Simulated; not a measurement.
Consider the substitution at a C–Zn bond: `N[CH]([SiH3])[ZnH]` + `[SiH3]S` → `NC([SiH3])S[SiH3]` + `[ZnH2]`.

Gas-phase electronic energies from the program, PBE0-D4/def2-TZVP geometries. CBS: MP2 limit from def2 TZ/QZ plus the TZ coupled-cluster correction, frozen cores. Functionals use def2-TZVPP. B3LYP here is the variant with VWN-RPA as its local correlation; programs differ in this. Scalar relativity is left out up to krypton. One conformer a species, not always the lowest.

```
             level  ΔE (kJ/mol)  difference from CCSD(T)/CBS
            PBE-D4          6.0                         -5.3
         r2SCAN-D4          7.7                         -3.6
           PBE0-D4          5.1                         -6.2
           ωB97M-V          6.4                         -4.9
            B2PLYP         12.6                          1.3
               PBE         13.3                          2.0
            r2SCAN          9.9                         -1.4
             B3LYP         15.2                          3.9
     HF/def2-TZVPP          6.3                         -5.0
    MP2/def2-TZVPP         10.9                         -0.4
SCS-MP2/def2-TZVPP         10.5                         -0.8
   CCSD/def2-TZVPP         12.5                          1.2
     HF/def2-QZVPP          7.4                         -3.9
    MP2/def2-QZVPP         11.6                          0.3
      HF/CBS(def2)          7.5                         -3.8
    CCSD/CBS(def2)         13.2                          1.9
       CCSD(T)/CBS         11.3                            0
```

Largest T1 diagnostic among the species: 0.016.

The D4 term adds −11.6 kJ/mol with B3LYP and −6.6 kJ/mol with PBE0; it sums over pairs of atoms, weighted by their polarisabilities, and B3LYP, whose exchange is more repulsive, gets the larger term. In def2-TZVPP, CCSD(T) changes the Hartree–Fock value by +4.3 kJ/mol (the triples alone add −1.9 kJ/mol) and MP2 by +4.5 kJ/mol.

Wall times of runs on species here (3 to 14 atoms): PBE-D4/def2-TZVPP single point (4 runs), 0.85 to 3 s each on 2 to 4 threads, plus one NVIDIA H100 GPU for one of the runs; B97M-V/def2-TZVPP single point (2 runs), 1.8 to 4.8 s each on 2 threads; wB97M-V/def2-TZVPP single point (4 runs), 2.7 to 15 s each on 2 to 4 threads, plus one NVIDIA H100 GPU for one of the runs; PBE0-D4/def2-TZVP relaxation (4 runs), 3.4 to 48 s each on 2 to 4 threads, plus one NVIDIA H100 GPU for one of the runs. They ran on AMD EPYC 7R13 or Arm Neoverse V1 (where recorded). Some hosts and some GPUs were shared, so the times are rough. The program was a development build.
